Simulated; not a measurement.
A made-up structure of CH$_{3}$F$_{2}$Si (charge -1), closed shell:

| atom | x (Å) | y (Å) | z (Å) |
| --- | --- | --- | --- |
| C1 | -0.5516 | 0.7295 | -0.1184 |
| Si2 | 0.2978 | -0.3762 | 0.0446 |
| F3 | 1.1307 | -0.3033 | 1.4904 |
| F4 | -0.5635 | -1.8016 | 0.1682 |
| H5 | -0.3008 | 1.2621 | -1.0484 |
| H6 | -1.3270 | 0.9540 | 0.6226 |
| H7 | 1.3144 | -0.4646 | -1.1589 |

It is relaxed with PBE-D4/def2-SVPD and then PBE0-D4/def2-TZVPD. Atoms count as bonded within 1.22 times the sum of their covalent radii (H–H: 0.88 Å). The end point is not checked to be a true minimum.

**Question.** Does its bonding change? (Judge from chemistry; the calculation decides.)

**Answer.** By the calculation: No: no bond forms or breaks.

Where it ends: The first stage lowers the energy by 3.74 eV in 8 steps. It ends as CH₃F₂Si ([CH2][SiH]([F])[F]), total charge -1:
```tsv
atom	x (Å)	y (Å)	z (Å)
C1	-0.6714	0.9037	-0.1613
Si2	0.3602	-0.4667	0.0673
F3	1.2513	-0.5704	1.4454
F4	-0.3167	-1.9576	0.2205
H5	-0.5254	1.5150	-1.0487
H6	-1.4705	1.2251	0.5008
H7	1.3725	-0.6491	-1.0239
```

Labels in which every atom is bracketed show which atoms are joined, not bond orders.

For scale, one of the runs: PBE0-D4/def2-TZVPD relaxation, 187 basis functions, launched by `dft run in.yaml --threads 2 --pin off --events-out ev --progress --plain --max-ram 4352MiB`. The run took about 24 s on 2 CPU threads of an Arm Neoverse V2 (shared host).
